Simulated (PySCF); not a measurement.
Job file and geometry (Å, from GFN2-xTB) of an NMR shielding run on SMILES CB(C)[Si]1(C#N)CC1, C5H10BNSi, GIAO PBE0/pcSseg-1 NMR shielding, non-relativistic, gas phase (PySCF 2.14.0, density-fitted response routines); density fitting, a coarse starting grid and PySCF grid level 2 are the driver's defaults:

```
$ OMP_NUM_THREADS=1 python probes_run.py task.json out

{"job": {"kind": "nmr", "xc": "PBE0", "basis": "pcSseg-1"}, "charge": 0, "multiplicity": 1}
C      1.735604     0.668035     1.164050
B      1.127792     0.048818    -0.152950
C      2.096243    -0.369693    -1.324675
Si    -0.767009    -0.199362    -0.344167
C     -1.572742    -0.854488    -1.894602
N     -2.011557    -1.258821    -2.875553
C     -1.986584    -0.586708     1.080674
C     -2.119478     0.817182     0.553565
H      2.599128     0.104462     1.517065
H      2.112324     1.670197     0.949685
H      1.038074     0.762537     1.994182
H      2.116756    -1.458211    -1.408097
H      3.126112    -0.041299    -1.199091
H      1.748421    -0.017819    -2.296102
H     -1.592073    -0.693852     2.080588
H     -2.817192    -1.250797     0.896071
H     -3.036157     1.053000     0.034553
H     -1.806422     1.613137     1.213147
```

Problem. Write the output of this run.

Solution. 
```
coarse grid: 15408 points
cycle   1  E = -564.9681718650  dE =  7.632e-01  |g| = 5.932e-01  |ddm| = 3.861e+00
cycle   2  E = -564.8434214296  dE =  1.248e-01  |g| = 9.413e-01  |ddm| = 1.201e+00
cycle   3  E = -565.0485695884  dE = -2.051e-01  |g| = 2.406e-01  |ddm| = 7.981e-01
cycle   4  E = -565.0611093850  dE = -1.254e-02  |g| = 4.827e-02  |ddm| = 1.608e-01
cycle   5  E = -565.0614614359  dE = -3.521e-04  |g| = 2.652e-02  |ddm| = 6.832e-02
cycle   6  E = -565.0616768973  dE = -2.155e-04  |g| = 3.997e-03  |ddm| = 3.261e-02
cycle   7  E = -565.0616812788  dE = -4.382e-06  |g| = 7.066e-04  |ddm| = 5.214e-03
final grid: 143888 points
cycle   8  E = -565.1050530691  dE = -3.831e-05  |g| = 8.646e-03  |ddm| = 2.974e-02
cycle   9  E = -565.1050429627  dE =  1.011e-05  |g| = 1.080e-02  |ddm| = 1.493e-02
cycle  10  E = -565.1050708056  dE = -2.784e-05  |g| = 2.456e-03  |ddm| = 9.152e-03
cycle  11  E = -565.1050722260  dE = -1.420e-06  |g| = 4.394e-04  |ddm| = 1.884e-03
cycle  12  E = -565.1050722596  dE = -3.367e-08  |g| = 2.044e-04  |ddm| = 5.469e-04
cycle  13  E = -565.1050722709  dE = -1.121e-08  |g| = 4.761e-05  |ddm| = 2.366e-04
cycle  14  E = -565.1050722715  dE = -6.139e-10  |g| = 9.004e-06  |ddm| = 6.024e-05
converged SCF energy = -565.1050722715

GIAO shielding tensors (ppm)
atom      isotropic    diamagn.    paramagn.     s11        s22        s33       span
  0 C      168.556     253.998     -85.442    141.147    177.837    186.684     45.537
  1 B       -7.155     193.090    -200.245    -94.715    -53.891    127.143    221.858
  2 C      162.258     253.084     -90.826    124.859    177.680    184.235     59.376
  3 Si     527.281     883.257    -355.977    368.483    428.186    785.173    416.690
  4 C       60.461     263.529    -203.069    -54.446    -53.719    289.547    343.994
  5 N      -87.928     338.475    -426.403   -291.596   -291.123    318.936    610.532
  6 C      173.335     256.890     -83.555    154.526    178.366    187.113     32.588
  7 C      173.761     257.078     -83.317    155.360    178.458    187.466     32.106
  8 H       30.417      30.228       0.189     26.582     28.730     35.939      9.357
  9 H       30.787      30.191       0.596     26.812     28.895     36.654      9.842
 10 H       30.574      33.227      -2.653     25.410     32.256     34.055      8.645
 11 H       30.324      30.243       0.081     26.161     29.441     35.369      9.209
 12 H       30.026      29.999       0.026     26.513     28.975     34.589      8.077
 13 H       29.627      30.849      -1.221     25.443     29.811     33.628      8.185
 14 H       30.395      32.437      -2.042     25.595     26.461     39.128     13.534
 15 H       30.197      30.280      -0.083     25.306     26.138     39.146     13.840
 16 H       30.205      30.287      -0.082     25.292     26.137     39.185     13.893
 17 H       30.379      32.555      -2.176     25.544     26.499     39.095     13.551
```

Size and cost of the density-fitted run: 193 basis functions, 78 s wall time on 1 thread of an Arm Neoverse N1, shared host; peak memory 0.9 GiB.
